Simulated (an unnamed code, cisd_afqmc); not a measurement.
Species: SeO2, charge 0, singlet. SeO2 (selenium dioxide, SMILES O=[Se]=O).
B3LYP-D3(BJ)/def2-TZVP minimum from the unnamed code:
```xyz
3

O     -1.3669     0.5583    -0.0329
Se     0.0083    -0.2816     0.0062
O      1.3317     0.6385     0.0066
```

Atomisation energy term by term, kcal/mol (programs: unnamed code, cisd_afqmc). Radicals and triplets start from unrestricted determinants; spin-orbit coupling is neglected. Correlated methods leave the cores frozen (noble-gas shells, and filled d and f shells in the p block). No relativity. The Monte Carlo rows (phaseless AFQMC, CISD trial, step 0.005/hartree) carry one-sigma bars that omit the constraint's bias. Outlying blocks are dropped, and bars are widened where a walk drifts. Over all cases where full CI ran beside it in this data, AFQMC minus full CI had a median of +0.1 mEh and passed +0.4 mEh in a tenth of the cases. CBS(X,Y): correlation extrapolated as X^-3, Hartree-Fock from the larger set (Q,5: extrapolated as (X+1)exp(-9√X)). A bracket is a step between two methods taken in the basis named. The T1 diagnostic of O2Se (O=[Se]=O, singlet) reaches 0.030 in the sets run. The restricted determinant of O2Se (O=[Se]=O, singlet) is unstable towards broken spin symmetry in at least one set run.

```json
[
 {"term": "Hartree-Fock", "basis": "CBS(cc-pVQZ,cc-pV5Z)", "kcal/mol": "45.88"},
 {"term": "CCSD correlation", "basis": "CBS(cc-pVQZ,cc-pV5Z)", "kcal/mol": "143.56"},
 {"term": "(T)", "basis": "CBS(cc-pVQZ,cc-pV5Z)", "kcal/mol": "19.99"},
 {"term": "CCSDT(Q) - CCSD(T)", "basis": "cc-pVTZ", "kcal/mol": "1.89"},
 {"term": "CCSDTQ - CCSDT(Q)", "basis": "cc-pVDZ", "kcal/mol": "-0.76"},
 {"term": "minus zero-point energy", "basis": "B3LYP-D3(BJ)/def2-TZVP, harmonic", "kcal/mol": "-3.37"},
 {"term": "sum: D0", "basis": "", "kcal/mol": "207.2"}
]
```

The step beyond CCSD(T) by other levels: CCSDTQ in cc-pVDZ 2.04; AFQMC/CISD in cc-pVDZ 2.00 ± 0.30; CCSDT(Q) in cc-pVDZ 2.80 kcal/mol.
